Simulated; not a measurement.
Results of a calculation; reference values are marked as such.
Es0.8+, 98.2 electrons, occupied as [Rn] 5f11 7s(up 1, down 0.2) (fractional occupations, a model configuration).

Level of theory: scalar-relativistic Kohn-Sham, PBE, spin-polarised, spherical densities, point nucleus; open shells are filled with parallel spins first (spin-orbit coupling, left out, can overturn this in heavy ions) (a radial shooting solver on a logarithmic mesh with Libxc functionals).

Energy parts (eV):
| part | energy |
|---|---|
| total | -920585.68 |
| kinetic | 1124714.40 |
| electron-nucleus | -2368969.35 |
| Hartree | 338376.26 |
| exchange-correlation | -14707.00 |

Orbitals (lengths in bohr, moments of r in powers of bohr; r(90%) holds 90 % of the orbital's charge):
\begin{tabular}{lrrrrr}
orbital & occ. & eigenvalue (eV) & <r^4> & r(90%) & <r> \\ \hline
1s up & 1 & -139381.2 & 1.300e-07 & 0.0227 & 0.01216 \\
1s down & 1 & -139381.2 & 1.300e-07 & 0.0227 & 0.01216 \\
2s up & 1 & -26824.47 & 0.00001715 & 0.0801 & 0.05104 \\
2s down & 1 & -26824.45 & 0.00001715 & 0.0801 & 0.05104 \\
2p up & 3 & -21605.99 & 0.00001707 & 0.0799 & 0.04873 \\
2p down & 3 & -21605.98 & 0.00001707 & 0.0799 & 0.04873 \\
3s up & 1 & -6930.774 & 0.0006040 & 0.194 & 0.1320 \\
3s down & 1 & -6930.373 & 0.0006040 & 0.194 & 0.1320 \\
3p up & 3 & -5508.416 & 0.0007704 & 0.207 & 0.1382 \\
3p down & 3 & -5507.988 & 0.0007704 & 0.207 & 0.1382 \\
3d up & 5 & -4423.399 & 0.0006016 & 0.195 & 0.1262 \\
3d down & 5 & -4423.061 & 0.0006016 & 0.195 & 0.1262 \\
4s up & 1 & -1842.195 & 0.01176 & 0.405 & 0.2837 \\
4s down & 1 & -1841.938 & 0.01176 & 0.405 & 0.2837 \\
4p up & 3 & -1379.692 & 0.01710 & 0.446 & 0.3093 \\
4p down & 3 & -1379.480 & 0.01709 & 0.446 & 0.3093 \\
4d up & 5 & -966.4339 & 0.02104 & 0.472 & 0.3197 \\
4d down & 5 & -966.1956 & 0.02103 & 0.471 & 0.3197 \\
4f up & 7 & -545.8809 & 0.02165 & 0.476 & 0.3101 \\
4f down & 7 & -545.4979 & 0.02162 & 0.476 & 0.3100 \\
5s up & 1 & -425.3885 & 0.1938 & 0.813 & 0.5775 \\
5s down & 1 & -424.1901 & 0.1931 & 0.813 & 0.5769 \\
5p up & 3 & -278.0180 & 0.3302 & 0.930 & 0.6554 \\
5p down & 3 & -276.4795 & 0.3288 & 0.929 & 0.6546 \\
5d up & 5 & -137.5135 & 0.6412 & 1.10 & 0.7583 \\
5d down & 5 & -135.7183 & 0.6400 & 1.10 & 0.7575 \\
5f up & 7 & -10.5729 & 6.570 & 1.86 & 1.148 \\
5f down & 4 & -8.8341 & 7.467 & 1.90 & 1.165 \\
6s up & 1 & -64.1845 & 4.763 & 1.81 & 1.273 \\
6s down & 1 & -62.5755 & 4.846 & 1.82 & 1.278 \\
6p up & 3 & -30.3591 & 13.76 & 2.37 & 1.627 \\
6p down & 3 & -29.1518 & 14.12 & 2.38 & 1.636 \\
7s up & 1 & -8.6268 & 312.1 & 5.20 & 3.566 \\
7s down & 0.2 & -7.9099 & 332.5 & 5.28 & 3.615 \\
\end{tabular}

The highest occupied level is 7s down at -7.910 eV. Spin moment in Bohr magnetons: 3.8. The density falls to 0.001 e/bohr^3 at r = 4.51 bohr.

Cost: the run behind this needed 0.65 s of wall time on one thread (processor not recorded).
